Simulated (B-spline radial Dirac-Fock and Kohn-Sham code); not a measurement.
**Pa²⁺: non-radiative channels of the L1 vacancy**

System: the Pa²⁺ ion in the configuration [Rn] 5f2 6d1.

The computed values come from an atomic code on a B-spline grid: one-electron (LDA, Dirac) transition rates at Dirac-Fock energies. Kinetic energies are configuration averages from the vacuum level; the two-hole energies are estimated from single-hole states.

```csv
transition,kinetic energy (eV),width (meV),share (%)
L1-L2N5,21.38,96.5,0.7
L1-L3M3,69.16,469,3.4
L1-L2N6,372.1,203,1.5
L1-L2N7,382.8,271,1.9
L1-L2O1,442.7,80.0,0.6
L1-L3M4,618.7,3440,24.7
L1-L3M5,796.8,4240,30.5
L1-L3N1,2919.2,252,1.8
L1-L3N2,3079.7,101,0.7
L1-L3N3,3303.7,125,0.9
L1-L3N4,3562.3,508,3.7
L1-L3N5,3605.2,603,4.3
L1-L3N6,3954.2,351,2.5
L1-L3N7,3965.0,424,3.0
L1-L3O4,4242.7,92.6,0.7
L1-L3O5,4250.9,108,0.8
L1-M1M1,10257.4,78.4,0.6
L1-M1M2,10632.3,164,1.2
L1-M1M3,11469.1,241,1.7
L1-M1M4,12022.0,179,1.3
L1-M1M5,12191.1,216,1.6
L1-M2M5,12545.6,87.1,0.6
L1-M4M5,13942.0,296,2.1
L1-M5M5,14112.9,76.7,0.6
```

Coster-Kronig rates are the weakest part of this model and often come out 1.5 to 2.5 times too large. The listed channels hold 91 % of the non-radiative rate. Summed by principal shells, of 13.9 eV in all: LLM 58.6 %, LLN 21.1 %, LMM 10.1 %, LMN 4.3 %, LLO 3.9 %, LMO 0.8 %.
